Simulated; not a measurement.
Program: an electronic-structure code.

Input:

```yaml
crystal:
  periodic: [false, false, false]
  atoms:
    - { symbol: B, position_ang: [0.116042, -0.251265, 0.062264] }
    - { symbol: F, position_ang: [0.462534, 0.698863, 1.003723] }
    - { symbol: H, position_ang: [1.010761, -0.573964, -0.710652] }
    - { symbol: F, position_ang: [-1.11213, -0.014621, -0.522539] }
    - { symbol: "N", position_ang: [-0.175137, -1.624946, 0.98702] }
    - { symbol: H, position_ang: [-0.46229, -2.367959, 0.345025] }
    - { symbol: C, position_ang: [0.964798, -2.044534, 1.82262] }
    - { symbol: H, position_ang: [1.820546, -2.251306, 1.165887] }
    - { symbol: H, position_ang: [1.23034, -1.208527, 2.481439] }
    - { symbol: H, position_ang: [0.731218, -2.938443, 2.419505] }
    - { symbol: H, position_ang: [-0.995181, -1.406398, 1.562007] }
basis:
  gaussian: { orbitals: def2-SVP }
hamiltonian:
  xc: b3lyp
  dispersion: d4
neb:
  order_check: false
  images: 5
  f_tol: 0.05
  max_iterations: 8
  spring: 0.1
  final_atoms:
    - { symbol: B, position_ang: [0.1728207, -0.67528166, -0.32786663] }
    - { symbol: F, position_ang: [-0.68966327, 0.27931915, 2.43189758] }
    - { symbol: H, position_ang: [1.13947097, 0.04003169, -0.34912117] }
    - { symbol: F, position_ang: [-0.79879958, -0.51547619, -1.22755336] }
    - { symbol: "N", position_ang: [0.02807528, -1.67900093, 0.65200944] }
    - { symbol: H, position_ang: [-0.75016309, -2.3293349, 0.55550797] }
    - { symbol: C, position_ang: [1.07131249, -2.09651921, 1.58395452] }
    - { symbol: H, position_ang: [1.52011698, -3.05959445, 1.28891043] }
    - { symbol: H, position_ang: [1.8653461, -1.33800561, 1.59792529] }
    - { symbol: H, position_ang: [0.67953104, -2.19210005, 2.60858118] }
    - { symbol: H, position_ang: [5.35345338, 5.58286216, 7.80205376] }
  initial_path: idpp
```

Launched with:

```bash
$ dft run input.yaml --threads 2 --pin off --max-ram 3072MiB --backend cpu --events-out ev --progress --plain --runs-dir out
```

Q: What happens when this is run, and what is wrong with the input?

A: One atom of the last end point was typed 6 Å (or 6 cell lengths) along each axis away from where it belongs. The program accepted the input, but its numbers aren't properties of this system. The calculation hadn't finished when its time ran out.

```
NEB end point (image 0): max|allowed force component| = 9.450e-3 eV/Å (the criterion of neb.relax_end_points is 1.000e-2)
WARN: NEB end point (image 6): max|allowed force component| = 8.131e-1 eV/Å (the criterion of neb.relax_end_points is 1.000e-2). That is over neb.f_tol: it is no minimum, so the barrier can be far off. Relax it first
NEB iter   1: max|band force component| = 3.808e0 eV/Å  barrier→ = 9.4219 eV  barrier← = 0.0000 eV  Δτ_max = 0.2000 Å  (843 SCF iters)
NEB iter   2: max|band force component| = 3.792e0 eV/Å  barrier→ = 9.4219 eV  barrier← = 0.0000 eV  Δτ_max = 0.2000 Å  (204 SCF iters)
NEB iter   3: max|band force component| = 3.409e0 eV/Å  barrier→ = 9.4219 eV  barrier← = 0.0000 eV  Δτ_max = 0.2000 Å  (204 SCF iters)
Error: SIGTERM received: run cancelled behind 327 evaluations of the mean field
```

The B3LYP-D4/def2-SVP path search behind this (11 atoms in its input) was stopped at its time limit after 90 s of wall time on 2 threads of Intel Xeon Platinum 8259CL (Skylake/Cascade Lake), with a peak memory of 0.24 GiB. The host was shared, so the time is rough. The program was a development build.
